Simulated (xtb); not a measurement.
FNa, charge +2, triplet, at the geometry of the source list (GFN-xTB shapes and energies of metal compounds can be far from the true ones) (a state made from the parent by changing its charge; the spin is typed, not shown lowest).

Here is a job for xtb.
```
$ xtb mol.xyz --gfn 2 --chrg 2 --uhf 2 --json

# file mol.xyz
2

Na    -0.46820000    -0.38610000    -0.63250000
F      0.46820000     0.38610000     0.63250000
```

**Question.** What does this run give for the partial charges in atom order, total energy?

**Answer.** 
```
Item                                       Value
-----------------------------  -----------------
partial charges in atom order  Na1 0.99, F2 1.01
total energy                          -3.2485 Eh
```
